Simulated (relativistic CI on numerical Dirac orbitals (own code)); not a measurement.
## Calculated levels, Og LXIV

Method of calculation: Dirac-Coulomb-Breit CI, KLI orbitals optimised for each configuration, QED by a radiative potential, unscaled Slater integrals (own radial code, finite nucleus).

CI space (outside the closed core [Ar] 3d10): 4s2 4p6 4d10 4f9, 4s2 4p6 4d9 4f10, 4s2 4p6 4d8 4f11, 4s2 4p6 4d10 4f8 5s, 4s2 4p5 4d10 4f10, 4s2 4p6 4d10 4f7 5s2, 4s2 4p6 4d10 4f8 5p, 4s2 4p6 4d9 4f8 5s2, 4s 4p6 4d10 4f10, 4p6 4d10 4f11, 4s 4p5 4d10 4f11, 4p6 4d10 4f9 5s2. Levels of other configurations are missing.

The lowest level is 4s2 4p6 4d10 4f9 4I°_15/2, with 39 % of that term; Hund's rules for 4s2 4p6 4d10 4f9 give 6H° with J = 15/2, of which the calculation keeps J, while another term leads.

| No. | Configuration | Term | J | E (eV) | % | Next component (%) | Landé g |
| --- | --- | --- | --- | --- | --- | --- | --- |
| 1 | 4s2 4p6 4d10 4f9 | 4I° | 15/2 | 0.0000 | 39 | 23 6H° | 1.159 |
| 2 | 4s2 4p6 4d10 4f9 | 4F° | 9/2 | 5.7796 | 32 | 26 2G° | 1.167 |
| 3 | 4s2 4p6 4d10 4f9 | 4G° | 11/2 | 8.4744 | 38 | 25 2H° | 1.169 |
| 4 | 4s2 4p6 4d10 4f9 | 2P° | 3/2 | 10.5516 | 28 | 24 2D° | 1.153 |
| 5 | 4s2 4p6 4d10 4f9 | 2D° | 5/2 | 18.6968 | 29 | 24 2F° | 1.138 |
| 6 | 4s2 4p6 4d10 4f9 | 2F° | 7/2 | 22.9705 | 31 | 22 4D° | 1.158 |
| 7 | 4s2 4p6 4d10 4f9 | 6H° | 13/2 | 50.2962 | 46 | 35 4I° | 1.161 |
| 8 | 4s2 4p6 4d10 4f9 | 6H° | 15/2 | 51.1823 | 42 | 23 2L° | 1.117 |
| 9 | 4s2 4p6 4d10 4f9 | 6F° | 11/2 | 54.5626 | 35 | 32 4G° | 1.271 |
| 10 | 4s2 4p6 4d10 4f9 | 4F° | 7/2 | 55.1447 | 34 | 25 4G° | 1.101 |
| 11 | 4s2 4p6 4d10 4f9 | 6F° | 9/2 | 55.9913 | 24 | 23 4G° | 1.135 |
| 12 | 4s2 4p6 4d10 4f9 | 4K° | 17/2 | 56.2084 | 46 | 23 4L° | 1.096 |
| 13 | 4s2 4p6 4d10 4f9 | 4M° | 21/2 | 57.1452 | 49 | 41 2N° | 1.074 |
| 14 | 4s2 4p6 4d10 4f9 | 4L° | 19/2 | 57.5567 | 47 | 31 2M° | 1.085 |
| 15 | 4s2 4p6 4d10 4f9 | 4D° | 1/2 | 58.2821 | 53 | 18 6F° | 0.340 |
| 16 | 4s2 4p6 4d10 4f9 | 4D° | 5/2 | 59.4264 | 44 | 20 6F° | 1.294 |
| 17 | 4s2 4p6 4d10 4f9 | 4H° | 13/2 | 61.6207 | 33 | 27 2I° | 1.082 |
| 18 | 4s2 4p6 4d10 4f9 | 2I° | 11/2 | 62.2917 | 26 | 25 4G° | 1.073 |
| 19 | 4s2 4p6 4d10 4f9 | 2H° | 9/2 | 62.8046 | 26 | 23 4F° | 1.059 |
| 20 | 4s2 4p6 4d10 4f9 | 2K° | 15/2 | 64.5239 | 44 | 21 4I° | 1.051 |
| 21 | 4s2 4p6 4d10 4f9 | 4G° | 5/2 | 64.5646 | 26 | 18 2F° | 1.060 |
| 22 | 4s2 4p6 4d10 4f9 | 4P° | 3/2 | 64.7398 | 30 | 23 4F° | 1.299 |
| 23 | 4s2 4p6 4d10 4f9 | 2H° | 9/2 | 66.0110 | 38 | 32 2G° | 0.991 |
| 24 | 4s2 4p6 4d10 4f9 | 2F° | 7/2 | 66.0502 | 39 | 14 4D° | 1.164 |
| 25 | 4s2 4p6 4d10 4f9 | 2D° | 3/2 | 67.3075 | 39 | 21 2P° | 0.944 |
| 26 | 4s2 4p6 4d10 4f9 | 2F° | 5/2 | 67.4541 | 34 | 22 2D° | 0.986 |
| 27 | 4s2 4p6 4d10 4f9 | 4G° | 7/2 | 69.2012 | 25 | 16 2F° | 1.158 |
| 28 | 4s2 4p6 4d10 4f9 | 2H° | 11/2 | 69.4285 | 41 | 16 4I° | 1.072 |
| 29 | 4s2 4p6 4d10 4f9 | 2I° | 13/2 | 70.1960 | 41 | 17 4H° | 1.054 |
| 30 | 4s2 4p6 4d10 4f9 | 2L° | 17/2 | 75.0385 | 46 | 25 4K° | 1.056 |
| 31 | 4s2 4p6 4d10 4f9 | 2G° | 7/2 | 76.0707 | 25 | 20 2F° | 1.050 |
| 32 | 4s2 4p6 4d10 4f9 | 2H° | 11/2 | 76.7931 | 36 | 19 4H° | 1.062 |
| 33 | 4s2 4p6 4d10 4f9 | 2I° | 13/2 | 77.3693 | 32 | 29 2K° | 1.040 |
| 34 | 4s2 4p6 4d10 4f9 | 4G° | 9/2 | 78.4184 | 38 | 24 4F° | 1.134 |
| 35 | 4s2 4p6 4d10 4f9 | 2K° | 15/2 | 79.8795 | 40 | 27 4K° | 1.068 |
| 36 | 4s2 4p6 4d10 4f9 | 2H° | 9/2 | 80.9949 | 36 | 28 2G° | 1.004 |
| 37 | 4s2 4p6 4d10 4f9 | 4F° | 7/2 | 81.6643 | 29 | 21 4D° | 1.148 |
| 38 | 4s2 4p6 4d10 4f9 | 4D° | 5/2 | 81.8632 | 33 | 19 4P° | 1.247 |
| 39 | 4s2 4p6 4d10 4f9 | 4P° | 3/2 | 82.0038 | 22 | 22 4D° | 1.234 |
| 40 | 4s2 4p6 4d10 4f9 | 2F° | 5/2 | 82.7552 | 34 | 19 4F° | 0.976 |
| 41 | 4s2 4p6 4d10 4f9 | 2I° | 11/2 | 85.4211 | 30 | 27 2H° | 1.051 |
| 42 | 4s2 4p6 4d10 4f9 | 2I° | 13/2 | 86.7714 | 46 | 29 4I° | 1.055 |
| 43 | 4s2 4p6 4d10 4f9 | 2P° | 3/2 | 88.1762 | 26 | 19 4D° | 1.186 |
| 44 | 4s2 4p6 4d10 4f9 | 2P° | 1/2 | 90.4080 | 57 | 40 4D° | 0.407 |
| 45 | 4s2 4p6 4d10 4f9 | 2G° | 7/2 | 92.3775 | 47 | 21 4F° | 0.993 |

Energies count from the lowest computed level; ° marks odd parity.

The mean weight of the leading LS term, summed over parents, in these 45 levels is 36 %, and that of the leading jj configuration (from the same eigenvectors) 97 %, so jj coupling describes them better and the LS labels are nominal.

At this charge energies of transitions that change n are usually good to better than 1 %, and those within a shell (Δn = 0) to a few per cent.

LS names give the leading component of a level, which can be under half, so a name can repeat, a term be missing and a line seem to break the LS rules.

Time and hardware: the calculation behind this took 14 s (wall time) on one thread (processor not recorded).
